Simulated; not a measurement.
C2H6BBrO. The species carries charge 0 and has multiplicity 1. The bonds changed during the relaxation, so this is another structure than the one it started from.

| atom | x (Å) | y (Å) | z (Å) |
| --- | --- | --- | --- |
| B1 | 0.058 | 0.277 | 1.512 |
| C2 | -0.347 | 0.136 | 0.009 |
| C3 | 0.328 | -0.767 | -0.956 |
| O4 | -1.398 | 0.774 | -0.434 |
| Br5 | 1.403 | 1.703 | 0.688 |
| H6 | 0.712 | -0.630 | 1.942 |
| H7 | -0.725 | 0.840 | 2.217 |
| H8 | 1.321 | -1.039 | -0.608 |
| H9 | 0.394 | -0.339 | -1.961 |
| H10 | -0.281 | -1.679 | -1.010 |
| H11 | -1.465 | 0.724 | -1.399 |

(1) What are the harmonic wavenumbers in cm⁻¹ at PBE0-D4/def2-TZVP (finite differences of forces, unscaled)? (Estimate.)

(2) Is this a minimum?

(3) Give the ideal-gas thermochemistry at 298.15 K and 1 bar (rigid rotor, harmonic oscillator; point group C1, symmetry number 1).

(4) Rotational constants (cm⁻¹)?

## Answers

(1) The calculation gave: 122, 157, 218, 335, 421, 467, 515, 666, 759, 776, 846, 974, 996, 1026, 1136, 1201, 1372, 1413, 1419, 1473, 1491, 2561, 2648, 3032, 3098, 3189, 3742.

(2) Yes, all 27 modes are real.

(3) Zero-point energy 215.7 kJ/mol; H(298) − E = 234.9 kJ/mol; entropy 336.6 J/(mol·K), of which translation 170.2, rotation 113.8, vibration 52.6; G(298) − E = 134.5 kJ/mol.

(4) 0.1905, 0.06321, 0.05999.

Wall times of runs on this molecule (11 atoms): PBE0-D4/def2-TZVP relaxation, 19 s; PBE0-D4/def2-TZVP vibrational analysis, 1.7 min. They ran on 4 threads of Intel Xeon 6975P-C. The hosts were shared, so the times are rough. The program was a development build.
